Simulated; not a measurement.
The manganese ion Mn3+, configuration [Ar] 3d3 4s1 (not the ground configuration).

All-electron calculation, scalar-relativistic Kohn-Sham, PBE, spin-polarised, spherical densities, finite nucleus; open shells are filled with parallel spins first; Fermi nuclear charge, rms radius 3.7057 fm. Program: a radial shooting solver on a logarithmic mesh with Libxc functionals.

Energy parts (hartree):
| part | energy |
|---|---|
| total | -1155.85864 |
| kinetic | 1168.75329 |
| electron-nucleus | -2723.75395 |
| Hartree | 449.85513 |
| exchange-correlation | -50.71312 |

Orbitals (lengths in bohr, moments of r in powers of bohr; r(max) is where P^2 peaks; r(90%) holds 90 % of the orbital's charge):
| orbital | occ. | eigenvalue (hartree) | <r^4> | r(90%) | r(max) | <1/r> |
|---|---|---|---|---|---|---|
| 1s up | 1 | -237.9493 | 0.00006403 | 0.109 | 0.03987 | 24.93 |
| 1s down | 1 | -237.9469 | 0.00006403 | 0.109 | 0.03987 | 24.93 |
| 2s up | 1 | -29.09010 | 0.01491 | 0.434 | 0.2326 | 5.300 |
| 2s down | 1 | -29.02728 | 0.01481 | 0.433 | 0.2324 | 5.309 |
| 2p up | 3 | -24.89835 | 0.01155 | 0.406 | 0.1885 | 5.198 |
| 2p down | 3 | -24.84998 | 0.01144 | 0.405 | 0.1883 | 5.205 |
| 3s up | 1 | -4.83147 | 1.016 | 1.24 | 0.7299 | 1.696 |
| 3s down | 1 | -4.68282 | 1.028 | 1.25 | 0.7309 | 1.690 |
| 3p up | 3 | -3.66197 | 1.345 | 1.33 | 0.7420 | 1.571 |
| 3p down | 3 | -3.51514 | 1.369 | 1.34 | 0.7435 | 1.564 |
| 3d up | 3 | -1.83535 | 3.005 | 1.62 | 0.7192 | 1.298 |
| 3d down | 0 | -1.68986 | 3.186 | 1.64 | 0.7245 | 1.287 |
| 4s up | 1 | -1.23983 | 46.77 | 3.24 | 2.020 | 0.5955 |

The highest occupied level is 4s up at -33.737 eV. The configuration is held as typed, so some empty levels lie below it. The density falls to 0.001 e/bohr^3 at r = 3.40 bohr. The spin density at the nucleus is 11.46 e/bohr^3 (1s 0.08, 2s -1.70, 3s 0.79, 4s 12.29).

Time and hardware: the calculation behind this needed 0.22 s of wall time on one thread (processor not recorded).
